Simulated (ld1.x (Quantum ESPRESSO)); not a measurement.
## At (Z = 85), ultrasoft: configuration errors across variants

* Element: astatine (At)
* Generator: ld1.x (Quantum ESPRESSO) 7.5
* Type: ultrasoft
* Functional: PW91
* Relativity: scalar-relativistic
* Frozen core: [Xe] 4f14
* Valence charge: 17
* Reference configuration: 5d10 6s1.75 6p5.25
* Partial waves: 6s (bound): rcut 1.30, rcutus 1.70 bohr; 6s channel at 0.15 Ry: rcut 1.30, rcutus 1.70 bohr; 6p (bound): rcut 2.05, rcutus 2.25 bohr; 6p channel at 3.9 Ry: rcut 2.05, rcutus 2.25 bohr; 5d (bound): rcut 1.60, rcutus 2.05 bohr; 5d channel at 1.8 Ry: rcut 1.60, rcutus 2.05 bohr
* Local potential: all-electron potential smoothed inside 1.65 bohr (lloc = -1)
* Core correction: a·sin(br)/r model core inside 1.40 bohr
* Augmentation charge: PSQ, inside the norm-conserving radii

All-electron excitation energies from the reference (eV): (1) 5d10 6s2 6p5 -3.192; (2) 5d10 6s2 6p4 7.350; (3) 5d10 6s2 6p3 26.124; (4) 5d9 6s2 6p6 31.547; (5) 5d10 6s2 6p1 91.057; (6) 5d10 6s2 6p5.3 -4.883; (7) 5d10 6s2 6p2 53.839.

1 further variants failed, have other tests or too few solved ones, and are left out.

A true bound ghost makes a file unfit for plane-wave use even where its test errors are small: the radial tests pick states by their node count and pass the ghost by.

Errors AE − PS in meV (a dash: test not solved or not reliable):

```tsv
change	(1)	(2)	(3)	(4)	(5)	(6)	(7)	bound ghosts
base	0.0	-3.5	-13	-26	-64	+0.3	-32	s
local potential all-electron potential smoothed inside 1.80 bohr (lloc = -1)	-0.1	-3.5	-13	-53	-65	+0.1	-33	s
local potential all-electron potential smoothed inside 2.44 bohr (lloc = -1)	-0.3	-3.6	-14	-98	-69	-0.1	-35	s
waves 6s (bound): rcut 1.30, rcutus 2.10 bohr; 6s channel at 0.15 Ry: rcut 1.30, rcutus 2.10 bohr	-0.1	-3.5	-13	-34	-64	+0.2	-32	s
waves 6p (bound): rcut 2.05, rcutus 3.00 bohr; 6p channel at 3.9 Ry: rcut 2.05, rcutus 3.00 bohr	-2.7	-7.1	-13	-248	-80	-1.3	-32	s
```

Question: Give the same row for: waves 5d (bound): rcut 1.54, rcutus 1.64 bohr; 5d channel at 1.8 Ry: rcut 1.54, rcutus 1.64 bohr.

Answer: -1.0, -3.8, -15, -214, -81, -0.9, -39; bound ghosts: s.

Timing: 6 timed runs behind this needed 2.4 to 3.7 s of wall time each (median 2.4 s), on one thread (processor not recorded).
